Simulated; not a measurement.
**Competing steps**

Reactants: C₃H₁₀Si (CC[SiH2]C) (brackets give SMILES or just the links). Saddle points were found for several chosen steps; others may exist. Gas-phase electronic energies, without zero-point energy, by CCSD(T) at an estimated basis limit (MP2 extrapolated from triple and quadruple zeta, plus CCSD(T) − MP2 in triple zeta); the program, def2-TZVPP and QZVPP, frozen cores, on PBE0-D4/def2-TZVP structures. Extrapolation: Hartree–Fock as exp(−7.88 √X), correlation as X^−2.97. No counterpoise correction.

Problem. Rank the steps by the energy of their saddle points, lowest first, and give each saddle's height above the lowest. (To be estimated.)
A. 1,2-elimination, to CH₄Si ([CH2][SiH2]) + C₂H₆ (CC) (breaks or loosens C–H, C–Si; forms C–H)
B. 1,1-elimination, to CH₄Si ([CH3][SiH]) + C₂H₆ (CC) (breaks or loosens C–Si, H–Si; forms C–H)

Solution. By the calculation: B (0.0 kJ/mol), A (92.3 kJ/mol). Heights count from the lowest.

The lowest of these saddles lies at 304.7 kJ/mol relative to the reactant.

Problem. Does the lowest of these saddles lead to the lowest end structure (the products still in contact)? (A judgement: the text doesn't fix the answer.)

Solution. The calculation gives: No: the step over a higher saddle ends lower. Relative to the reactant, the ends lie at 216.0 (CH₄Si ([CH3][SiH]) + C₂H₆ (CC)); 208.2 (CH₄Si ([CH2][SiH2]) + C₂H₆ (CC)) kJ/mol.

T1 diagnostic: at most 0.014. The restricted Hartree–Fock reference is unstable towards an unrestricted one at one or more of these structures.

For scale, one of the runs: CCSD(T)/def2-TZVPP, 275 basis functions, launched by `dft run in.yaml --threads 4 --pin off --events-out ev --progress --plain --max-ram 9574MiB`. Time: 2.7 min of wall clock on 4 CPU threads of an Arm Neoverse V2; the host was shared. Peak host memory: 7.4 GiB.
